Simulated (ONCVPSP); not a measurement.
Building the ONCV potential for thallium (PW91, fully relativistic).

ONCVPSP 4.0.1 was run on this input:

```
# ATOM AND REFERENCE CONFIGURATION
# atsym  z   nc   nv     iexc    psfile
  Tl 81.00   12    3  -109134      upf
#
#   n    l    f
    1    0    2.00
    2    0    2.00
    2    1    6.00
    3    0    2.00
    3    1    6.00
    3    2   10.00
    4    0    2.00
    4    1    6.00
    4    2   10.00
    4    3   14.00
    5    0    2.00
    5    1    6.00
    5    2   10.00
    6    0    2.00
    6    1    1.00
#
# PSEUDOPOTENTIAL AND OPTIMIZATION
# lmax
    2
#
#   l,   rc,      ep,       ncon, nbas, qcut
    0    1.70    0.00    4    8    3.80
    1    3.20    0.00    5    8    2.70
    2    1.30    0.00    3    7    8.70
#
# LOCAL POTENTIAL
# lloc, lpopt,  rc(5),   dvloc0
    4    5    1.25    6.00
#
# VANDERBILT-KLEINMAN-BYLANDER PROJECTORs
# l, nproj, debl
    0    2    3.80
    1    2    1.60
    2    3    1.70
#
# MODEL CORE CHARGE
# icmod, fcfact, rcfact
    3    2.50    1.65
#
# LOG DERIVATIVE ANALYSIS
# epsh1, epsh2, depsh
   -2.00    5.00    0.02
#
# OUTPUT GRID
# rlmax, drl
    6.00    0.01
#
# TEST CONFIGURATIONS
# ncnf
    4
# nvcnf
#   n    l    f
    3
    5    2   10.00
    6    0    2.00
    6    1    0.00
#
    3
    5    2   10.00
    6    0    1.00
    6    1    0.00
#
    3
    5    2   10.00
    6    0    0.00
    6    1    0.00
#
    3
    5    2   10.00
    6    0    0.00
    6    1    3.00
#
```

Command:

```bash
oncvpspr.x < Tl.dat > Tl.out
```

Output (shortened: citation, most of the input echo, consistency checks and plot data are left out):

```
ONCVPSP  (Optimized Norm-Conservinng Vanderbilt PSeudopotential)
relativistic version 4.0.1

#   n    l    f        energy (Ha)
    1    0    2.00    -3.1419609D+03
    2    0    2.00    -5.5893690D+02
    2    1    6.00    -4.6051476D+02    -5.3645881D+02
    3    0    2.00    -1.3339460D+02
    3    1    6.00    -1.0639184D+02    -1.2327554D+02
    3    2   10.00    -8.6121446D+01    -8.9726121D+01
    4    0    2.00    -2.9768518D+01
    4    1    6.00    -2.1306165D+01    -2.5411840D+01
    4    2   10.00    -1.3439841D+01    -1.4205553D+01
    4    3   14.00    -4.1049617D+00    -4.2740104D+00
    5    0    2.00    -4.8033355D+00
    5    1    6.00    -2.5972846D+00    -3.3417512D+00
    5    2   10.00    -5.3727473D-01    -6.1804374D-01
    6    0    2.00    -3.5264291D-01
    6    1    1.00    -7.8642265D-02    -1.1732117D-01

Reference configufation results
  iterations    27
  all-electron total energy (Ha)   -2.02907403D+04

Begin loop to  construct optimized pseudo wave functions
and semi-local pseudopoentials for all angular momenta

   Wellstate for l =  0  n =  8 kap= -1
     eigenvalue =   3.4474
     asymptotic potential =   3.9474
     half-point radius =  3.2313

Calculating optimized projector #   1

 for l=   0

    Fraction of norm inside rc  0.170429
    Optimizing pswf for qcut=   3.79 a_B^-1,  ecut=   7.19 Ha

optimize: ERROR ps0norm > uunorm, code will stop
```

The run stopped because the continuity conditions at rc already need more norm inside rc than the all-electron wave has, so norm conservation cannot be met.

The run took about 0.35 s on one core of a shared server CPU.
